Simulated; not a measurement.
Question: Excited configurations of Pu II: one electron is placed in a higher orbital outside [Rn] 5f6. The ground configuration is [Rn] 5f6 7s1. All-electron calculation, scalar-relativistic Kohn-Sham, SCAN, spin-unpolarised, spherical densities, finite nucleus; meta-GGA in the generalised Kohn-Sham scheme; Fermi nuclear charge, rms radius 5.8948 fm. Program: a radial shooting solver on a logarithmic mesh with Libxc functionals. Excitation = E - E(ground); binding = E(ion) - E, where the ion is the core of charge +2; n* = 2/sqrt(2 binding) in atomic units, and the quantum defect is n - n*.

outer orbital  excitation (eV)  binding (eV)     n*  quantum defect  eigenvalue (eV)  <r> (bohr)
6f                       8.178         3.336  4.039           1.961           -2.348       9.080
7p                       3.971         7.542  2.686           4.314           -5.747       5.130
7d                       7.132         4.381  3.525           3.475           -3.262       8.063
7f                       9.303         2.210  4.962           2.038           -1.674       15.68

Estimate the row for 6d.

Answer: excitation (eV) 2.139; binding (eV) 9.374; n* 2.409; quantum defect 3.591; eigenvalue (eV) -6.033; <r> (bohr) 3.140. The Delta-SCF ionisation energy is 11.513 eV (NIST Atomic Spectra Database: 11.5 eV, semi-empirical). Self-interaction in the functional shifts the binding energies and quantum defects, so they are the method's values and not measured ones. Spin polarisation and multiplet splitting are left out, so open shells lie too high by an amount that depends on their filling. Spin-orbit splitting is averaged out at the scalar-relativistic level.

Beside tabulated values, note that spin-unpolarised runs miss the spin-polarisation part of the exchange energy of open shells, and scalar-relativistic runs lack spin-orbit coupling.

Time and hardware: 7 timed runs behind this took 0.17 to 0.19 s of wall time each (median 0.18 s), on one thread (processor not recorded).
